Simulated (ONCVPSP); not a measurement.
# BLYP ONCV dataset for Ce, scalar-relativistic all-electron reference.

ONCVPSP 4.0.1 was run on this input:

```
# ATOM AND REFERENCE CONFIGURATION
# atsym  z   nc   nv     iexc    psfile
  Ce 58.00    9    5  -106131      upf
#
#   n    l    f
    1    0    2.00
    2    0    2.00
    2    1    6.00
    3    0    2.00
    3    1    6.00
    3    2   10.00
    4    0    2.00
    4    1    6.00
    4    2   10.00
    4    3    1.00
    5    0    2.00
    5    1    6.00
    5    2    1.00
    6    0    2.00
#
# PSEUDOPOTENTIAL AND OPTIMIZATION
# lmax
    3
#
#   l,   rc,      ep,       ncon, nbas, qcut
    0    2.95    0.00    3    6    3.80
    1    2.60    0.00    4    9    6.20
    2    4.00    0.00    4    9    4.00
    3    1.35    0.00    3    7   12.10
#
# LOCAL POTENTIAL
# lloc, lpopt,  rc(5),   dvloc0
    4    5    1.30    0.00
#
# VANDERBILT-KLEINMAN-BYLANDER PROJECTORs
# l, nproj, debl
    0    2    2.20
    1    2    0.50
    2    3    0.90
    3    2    2.40
#
# MODEL CORE CHARGE
# icmod, fcfact, rcfact
    2    0.25    1.05
#
# LOG DERIVATIVE ANALYSIS
# epsh1, epsh2, depsh
   -3.00    5.00    0.02
#
# OUTPUT GRID
# rlmax, drl
    6.00    0.01
#
# TEST CONFIGURATIONS
# ncnf
    4
# nvcnf
#   n    l    f
    5
    4    3    1.00
    5    0    2.00
    5    1    6.00
    5    2    1.00
    6    0    1.00
#
    5
    4    3    1.00
    5    0    2.00
    5    1    6.00
    5    2    1.00
    6    0    0.00
#
    5
    4    3    1.00
    5    0    2.00
    5    1    6.00
    5    2    0.00
    6    0    0.00
#
    5
    4    3    1.00
    5    0    2.00
    5    1    6.00
    5    2    2.00
    6    0    1.00
#
```

Command:

```bash
oncvpsp.x < Ce.dat > Ce.out
```

The program printed (shortened: citation, most of the input echo, consistency checks and plot data are left out):

```
ONCVPSP  (Optimized Norm-Conservinng Vanderbilt PSeudopotential)
scalar-relativistic version 4.0.1

#   n    l    f        energy (Ha)
    1    0    2.00    -1.4801299E+03
    2    0    2.00    -2.3698355E+02
    2    1    6.00    -2.1224919E+02
    3    0    2.00    -5.1014065E+01
    3    1    6.00    -4.3149573E+01
    3    2   10.00    -3.1976142E+01
    4    0    2.00    -1.0309265E+01
    4    1    6.00    -7.7421839E+00
    4    2   10.00    -4.0489620E+00
    4    3    1.00    -1.8928777E-01
    5    0    2.00    -1.4833063E+00
    5    1    6.00    -8.4400090E-01
    5    2    1.00    -1.0550649E-01
    6    0    2.00    -1.3191859E-01

Reference configufation results
  iterations    31
  all-electron total energy (Ha)   -8.86120218D+03

Begin loop to  construct optimized pseudo wave functions
and semi-local pseudopoentials for all angular momenta

Calculating optimized projector #   1

 for l=   0

    Fraction of norm inside rc  0.989602
    Optimizing pswf for qcut=   3.80 a_B^-1,  ecut=   7.23 Ha
    Residual kinetic energy error=  1.19D-06 Ha

    Energy error per electron        Cutoff
         Ha          eV             Ha
         0.01000     0.27211        2.22
         0.00100     0.02721        3.09
         0.00010     0.00272        3.82
         0.00001     0.00027        5.00

Calculating optimized projector #   2

 for l=   0

    Fraction of norm inside rc  0.160689
    Optimizing pswf for qcut=   3.80 a_B^-1,  ecut=   7.23 Ha
    Residual kinetic energy error=  7.89D-06 Ha

    Energy error per electron        Cutoff
         Ha          eV             Ha
         0.01000     0.27211        1.78
         0.00100     0.02721        2.70
         0.00010     0.00272        5.36
         0.00001     0.00027        7.39

WARNING wellstate: negative energy specified for n= 6 l=  1
WARNING scattering state with energy  0.25000000
WARNING will be used for the first projector

   Wellstate for l =  1  n =  6
     eigenvalue =   0.2500
     asymptotic potential =   0.7500
     half-point radius =  4.2724

Calculating optimized projector #   1

 for l=   1

    Fraction of norm inside rc  0.908078
    Optimizing pswf for qcut=   6.20 a_B^-1,  ecut=  19.23 Ha
    Residual kinetic energy error=  6.70D-09 Ha

    Energy error per electron        Cutoff
         Ha          eV             Ha
         0.01000     0.27211        3.92
         0.00100     0.02721        9.00
         0.00010     0.00272       12.30
         0.00001     0.00027       14.47

Calculating optimized projector #   2

 for l=   1

    Fraction of norm inside rc  0.168565
    Optimizing pswf for qcut=   6.20 a_B^-1,  ecut=  19.23 Ha
    Residual kinetic energy error=  3.45D-08 Ha

    Energy error per electron        Cutoff
         Ha          eV             Ha
         0.01000     0.27211        3.83
         0.00100     0.02721        9.56
         0.00010     0.00272       12.85
         0.00001     0.00027       15.19

   Wellstate for l =  2  n =  7
     eigenvalue =   0.7945
     asymptotic potential =   1.2945
     half-point radius =  6.8222

   Wellstate for l =  2  n =  8
     eigenvalue =   1.6945
     asymptotic potential =   2.1945
     half-point radius =  6.3640

Calculating optimized projector #   1

 for l=   2

    Fraction of norm inside rc  0.816369
    Optimizing pswf for qcut=   4.00 a_B^-1,  ecut=   8.00 Ha
    Residual kinetic energy error=  9.16D-08 Ha

    Energy error per electron        Cutoff
         Ha          eV             Ha
         0.01000     0.27211        3.66
         0.00100     0.02721        4.90
         0.00010     0.00272        5.94
         0.00001     0.00027        6.64

Calculating optimized projector #   2

 for l=   2

    Fraction of norm inside rc  0.354754
    Optimizing pswf for qcut=   4.00 a_B^-1,  ecut=   8.00 Ha
    Residual kinetic energy error=  2.12D-06 Ha

    Energy error per electron        Cutoff
         Ha          eV             Ha
         0.01000     0.27211        4.51
         0.00100     0.02721        5.63
         0.00010     0.00272        6.59
         0.00001     0.00027        7.42

Calculating optimized projector #   3

 for l=   2

    Fraction of norm inside rc  0.265289
    Optimizing pswf for qcut=   4.00 a_B^-1,  ecut=   8.00 Ha
    Residual kinetic energy error=  2.07D-05 Ha

    Energy error per electron        Cutoff
         Ha          eV             Ha
         0.01000     0.27211        5.42
         0.00100     0.02721        6.60
         0.00010     0.00272        7.42
         0.00001     0.00027        8.56

   Wellstate for l =  3  n =  6
     eigenvalue =   2.2107
     asymptotic potential =   2.7107
     half-point radius =  3.5670

Calculating optimized projector #   1

 for l=   3

    Fraction of norm inside rc  0.739720
    Optimizing pswf for qcut=  12.10 a_B^-1,  ecut=  73.20 Ha
    Residual kinetic energy error=  1.31D-05 Ha

    Energy error per electron        Cutoff
         Ha          eV             Ha
         0.01000     0.27211       53.79
         0.00100     0.02721       61.79
         0.00010     0.00272       67.66
         0.00001     0.00027       81.80

Calculating optimized projector #   2

 for l=   3

    Fraction of norm inside rc  0.074844
    Optimizing pswf for qcut=  12.10 a_B^-1,  ecut=  73.20 Ha
    Residual kinetic energy error=  3.13D-05 Ha

    Energy error per electron        Cutoff
         Ha          eV             Ha
         0.01000     0.27211       53.18
         0.00100     0.02721       62.66
         0.00010     0.00272       69.59
         0.00001     0.00027      107.32

Construct Vanderbilt / Kleinmman-Bylander projectors

B matrix Hermiticity error, ll=   0
   1   2    9.2891E-05

  Orthonormal projector coefficients  8.5597E+00  8.2270E-01

B matrix Hermiticity error, ll=   1
   1   2    1.0057E-04

  Orthonormal projector coefficients  6.9875E+00  7.0564E-01

B matrix Hermiticity error, ll=   2
   1   2   -3.7223E-05
   1   3    6.4697E-05
   2   3    4.8569E-05

  Orthonormal projector coefficients  3.3307E+00 -7.6335E-01 -1.2030E-01

B matrix Hermiticity error, ll=   3
   1   2   -3.4674E-04

  Orthonormal projector coefficients -1.3562E+01 -4.0325E+00

Model core correction analysis
  based on d2Exc/dn_idn_j

d2excae - all-electron derivatives

   -1.772588D-02   -1.330113D-02   -1.046511D-02   -4.326689D-03
   -1.618373D-03
   -1.330087D-02   -2.421298D-02   -2.136880D-02   -9.007857D-03
   -1.969852D-03
   -1.046488D-02   -2.136879D-02   -2.131680D-02   -1.200961D-02
   -3.042893D-03
   -4.326558D-03   -9.007790D-03   -1.200957D-02   -1.531397D-02
   -1.177049D-02
   -1.618219D-03   -1.969707D-03   -3.042465D-03   -1.176836D-02
   -1.919295D-02

d2excps - pseudofunction derivatives with no core correction

   -7.960744D-02   -4.054245D-02   -1.877436D-02   -4.613161D-03
   -4.121564D-03
   -4.056356D-02   -3.592029D-02   -2.317909D-02   -8.213914D-03
   -3.293645D-03
   -1.877799D-02   -2.317938D-02   -2.457511D-02   -1.278344D-02
   -3.159077D-03
   -4.612390D-03   -8.213764D-03   -1.278348D-02   -1.646883D-02
   -1.193607D-02
   -4.124447D-03   -3.293807D-03   -3.158670D-03   -1.193399D-02
   -1.931925D-02

rms 2nd derivative error    1.500288E-02

amplitude prefactor, scale prefactor
   10.1954    1.1608

d2excps - pseudofunction derivatives with core correction

   -3.354632D-02   -2.156384D-02   -1.380052D-02   -4.493897D-03
   -2.237021D-03
   -2.156410D-02   -2.135642D-02   -1.885475D-02   -7.812048D-03
   -1.889005D-03
   -1.380037D-02   -1.885456D-02   -2.167434D-02   -1.228556D-02
   -2.878466D-03
   -4.493749D-03   -7.811875D-03   -1.228548D-02   -1.629984D-02
   -1.192870D-02
   -2.236917D-03   -1.888855D-03   -2.878043D-03   -1.192663D-02
   -1.917067D-02

rms 2nd derivative error    4.171058E-03

Pseudoatom total energy  -39.455481

Diagnostic tests using Vanderbilt-Kleinman-Bylander pseudopotentials
  1 or more projectors used as specified by nproj input data

   l    rcore       rmatch      e in        delta e   norm test  slope test

   0   2.9637320   3.0537173  -1.4833063   0.0000037   1.0007467   1.0007368
   0   2.9637320   3.0537173  -0.1319186   0.0000037   1.0000281   0.9999550

   1   2.6138540   2.6932163  -0.8440009  -0.0000004   1.0000733   1.0000753
   1   2.6138540   2.6932163   0.2500000   0.0000049   1.0001513   1.0001513

   2   4.0210173   4.1431041  -0.1055065  -0.0000001   1.0000202   1.0000220
   2   4.0210173   4.1431041   0.7944935   0.0000027   1.0000796   1.0000796
   2   4.0210173   4.1431041   1.6944935   0.0000047   1.0000728   1.0000728

   3   1.3536408   1.3947403  -0.1892878  -0.0000550   1.0001365   1.0000126
   3   1.3536408   1.3947403   2.2107122  -0.0000468   1.0004284   1.0004284

 Testing for bound ghosts
   n   l    E NL Schr. Eq   E Basis Diag.   E Cutoff

       0                       -1.548660     14.82  WARNING - GHOST(-)
   1   0       -1.483303       -1.483286     14.82
   2   0       -0.131915       -0.126988     14.82

   2   1       -0.844001       -0.844000     58.06

   3   2       -0.105507       -0.105449     34.31

   4   3       -0.189343       -0.185091    161.58

 Testing for highly-localized positive-energy ghosts
       l    <radius>/rc     E Basis Diag.   E Cutoff

       1        0.792642        3.228894     58.06  WARNING - GHOST(+)

       2        0.814454        2.844855     34.31  WARNING - GHOST(+)

Test configuration 0

   n   l     f        eae           eps        diff
   1   0  2.0000-1480.12990798
   2   0  2.0000 -236.98355219
   2   1  6.0000 -212.24918694
   3   0  2.0000  -51.01406506
   3   1  6.0000  -43.14957281
   3   2 10.0000  -31.97614240
   4   0  2.0000  -10.30926486
   4   1  6.0000   -7.74218389
   4   2 10.0000   -4.04896198
   4   3  1.0000   -0.18928777   -0.18934274   -5.50D-05
   5   0  2.0000   -1.48330627   -1.48330258    3.69D-06
   5   1  6.0000   -0.84400090   -0.84400126   -3.53D-07
   5   2  1.0000   -0.10550649   -0.10550664   -1.49D-07
   6   0  2.0000   -0.13191859   -0.13191486    3.73D-06

    Total energies and differences
      AE_ref= -8.86120218D+03  AE_tst= -8.86120218D+03  dif=  0.00D+00
      PS_ref= -3.94554805D+01  PS_tst= -3.94554805D+01  dif=  3.77D-13
      PSP excitation error= -3.77D-13

Test configuration 1

   n   l     f        eae           eps        diff
   1   0  2.0000-1480.35067020
   2   0  2.0000 -237.20344738
   2   1  6.0000 -212.46912830
   3   0  2.0000  -51.23377450
   3   1  6.0000  -43.36928598
   3   2 10.0000  -32.19584433
   4   0  2.0000  -10.52881515
   4   1  6.0000   -7.96170778
   4   2 10.0000   -4.26839208
   4   3  1.0000   -0.40789285   -0.42711601   -1.92D-02
   5   0  2.0000   -1.70171489   -1.70779101   -6.08D-03
   5   1  6.0000   -1.06152442   -1.06025027    1.27D-03
   5   2  1.0000   -0.30966733   -0.30728798    2.38D-03
   6   0  1.0000   -0.31165157   -0.31286354   -1.21D-03

    Total energies and differences
      AE_ref= -8.86120218D+03  AE_tst= -8.86098246D+03  dif=  2.20D-01
      PS_ref= -3.94554805D+01  PS_tst= -3.92328271D+01  dif=  2.23D-01
      PSP excitation error= -2.94D-03

Test configuration 2

   n   l     f        eae           eps        diff
   1   0  2.0000-1480.60994178
   2   0  2.0000 -237.46146954
   2   1  6.0000 -212.72721765
   3   0  2.0000  -51.49134057
   3   1  6.0000  -43.62685851
   3   2 10.0000  -32.45343113
   4   0  2.0000  -10.78589767
   4   1  6.0000   -8.21872611
   4   2 10.0000   -4.52522301
   4   3  1.0000   -0.66293561   -0.68644430   -2.35D-02
   5   0  2.0000   -1.95580195   -1.96415078   -8.35D-03
   5   1  6.0000   -1.31333004   -1.31292463    4.05D-04
   5   2  1.0000   -0.54308106   -0.54028255    2.80D-03

    Total energies and differences
      AE_ref= -8.86120218D+03  AE_tst= -8.86057236D+03  dif=  6.30D-01
      PS_ref= -3.94554805D+01  PS_tst= -3.88210328D+01  dif=  6.34D-01
      PSP excitation error= -4.63D-03

Test configuration 3

   n   l     f        eae           eps        diff
   1   0  2.0000-1481.00282279
   2   0  2.0000 -237.85752827
   2   1  6.0000 -213.12317278
   3   0  2.0000  -51.88436140
   3   1  6.0000  -44.01989910
   3   2 10.0000  -32.84708219
   4   0  2.0000  -11.17599785
   4   1  6.0000   -8.60865835
   4   2 10.0000   -4.91491873
   4   3  1.0000   -1.04613719   -1.05839778   -1.23D-02
   5   0  2.0000   -2.33256168   -2.33637703   -3.82D-03
   5   1  6.0000   -1.67944347   -1.67520955    4.23D-03

    Total energies and differences
      AE_ref= -8.86120218D+03  AE_tst= -8.85987027D+03  dif=  1.33D+00
      PS_ref= -3.94554805D+01  PS_tst= -3.81236270D+01  dif=  1.33D+00
      PSP excitation error=  5.84D-05

Test configuration 4

psatom: WARNING lschvkbb convergence error n,l,iter=   4   3   1
ea(ii),et,emin,emax -1.331156E-01 -1.464272E-01 -1.464272E-01 -1.464272E-01
run_config: WARNING for fully non-local PS atom, stg. 2
 WARNING no output for configuration 5
```

Note: ghosts flagged at negative energy: s at -42.1 eV; GHOST(+) flagged for d at 77.4 eV, p at 87.9 eV. A true bound ghost makes a file unfit for plane-wave use.

The run took about 8.7 s on one core of a shared server CPU.
